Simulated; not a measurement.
Tc3+, configuration [Kr] 4d3 4f1 (not the ground configuration). Method: Dirac Kohn-Sham, BLYP, spin-unpolarised, spherical densities, finite nucleus; open shells fill j = l - 1/2 first; Fermi nuclear charge, rms radius 4.4112 fm; computed with a radial shooting solver on a logarithmic mesh with Libxc functionals.

Normalised radial functions P(r) = r R(r) (large component), r in bohr:

```
   r/bohr * 3d5/2 (the largest magnitude, 1.6, reaches the edge; | marks zero)
 0.003283 *
 0.003791 *
 0.004378 *
 0.005097 *
 0.005886 *
 0.006798 *
 0.007914 *
  0.00914 *
  0.01056 *
  0.01229 *
  0.01419 *
  0.01652 *
  0.01908 *
  0.02204 |*
  0.02565 |*
  0.02963 |*
  0.03421 | *
  0.03983 | *
    0.046 |  *
  0.05312 |    *
  0.06185 |      *
  0.07142 |        *
  0.08315 |           *
  0.09603 |               *
   0.1109 |                    *
   0.1291 |                          *
   0.1491 |                                *
   0.1722 |                                      *
   0.2005 |                                            *
   0.2315 |                                                 *
   0.2695 |                                                     *
   0.3113 |                                                      *
   0.3595 |                                                     *
   0.4185 |                                                 *
   0.4833 |                                           *
   0.5582 |                                   *
   0.6498 |                           *
   0.7504 |                   *
   0.8667 |            *
    1.009 |       *
    1.165 |   *
    1.356 | *
    1.567 |*
    1.809 *
    2.106 *
    2.432 *
    2.809 *
     3.27 *
    3.777 *
    4.362 *
    5.078 *
    5.864 *
    6.827 *
    7.884 *
    9.106 *
     10.6 *
    12.24 *
```

3d5/2: eigenvalue -286.87 eV, 0 radial nodes, <r> = 0.400 bohr, 90 % of the charge inside 0.638 bohr.

Run time: the run behind this took 0.13 s of wall time on one thread (processor not recorded).
